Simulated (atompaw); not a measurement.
# Before and after: PAW (atompaw) potential for U

U (Z = 92), PAW, made with atompaw 4.2.0.5 (LDA (PW92), scalar-relativistic). Core [Xe] 4f14 5d10, reference 5f3 6s2 6p6 6d1 7s1.5 7p0.5. Waves: 6s (bound); 7s (bound); 6p (bound); 7p (bound); 6d (bound); 6d channel at 0.25 Ry; 5f (bound); 5f channel at 0.7 Ry. Local part: bessel scheme, radius 2.20 bohr. Core correction: smooth core density matched at 1.50 bohr. Augmentation charge: besselshape compensation charge, radius 2.90 bohr; PAW radius 3.00 bohr; waves and projectors: bloechl.

Change: wave 5f channel at 0.7 Ry becomes 5f channel at 6.44 Ry.

Cutoffs: the cutoffs (Ry, on a coarse ladder) from which the occupation-weighted sum of valence levels, in a spherical-Bessel basis at the reference potential, stays within 10 and 1 mRy of its value at 400 Ry; they do not see the model core or the augmentation charge, which bear on the density cutoff.

Problem. What does the change do?

Solution. The potential gets neither clearly harder nor softer (25 Ry and 35 Ry → 25 Ry and 35 Ry); the range in which the f phases agree narrows (upper end 4.8 → -0.1); neither file shows a bound ghost.

| quantity | base | changed |
| --- | --- | --- |
| cutoff, loose | 25 Ry | 25 Ry |
| cutoff, tight | 35 Ry | 35 Ry |
| loose cutoff by channel (10 mRy a level) | s 10 Ry, p 10 Ry, d 8 Ry, f 21 Ry | s 10 Ry, p 10 Ry, d 8 Ry, f 25 Ry |
| bound ghosts | none | none |
| s: phases at 3.01 bohr within 0.05 rad from the reference energy up to (Ry; the scan ends near 5) | 3.3 | 3.3 |
| p: phases at 3.01 bohr within 0.05 rad from the reference energy up to (Ry; the scan ends near 5) | to the end of the scan | to the end of the scan |
| d: phases at 3.01 bohr within 0.05 rad from the reference energy up to (Ry; the scan ends near 5) | 0.8 | 0.8 |
| f: phases at 3.01 bohr within 0.05 rad from the reference energy up to (Ry; the scan ends near 5) | 4.8 | -0.1 |
| lowest overlap eigenvalue by channel | s 0.40, p 0.58, d 0.01, f 1.00 | s 0.40, p 0.58, d 0.01, f 0.85 |

 The cutoffs see the waves, projectors and local potential, not the compensation charge or the core.

Cost: of two timed runs behind this, the shorter needed 17 s of wall time and the longer 18 s, on one thread (processor not recorded).
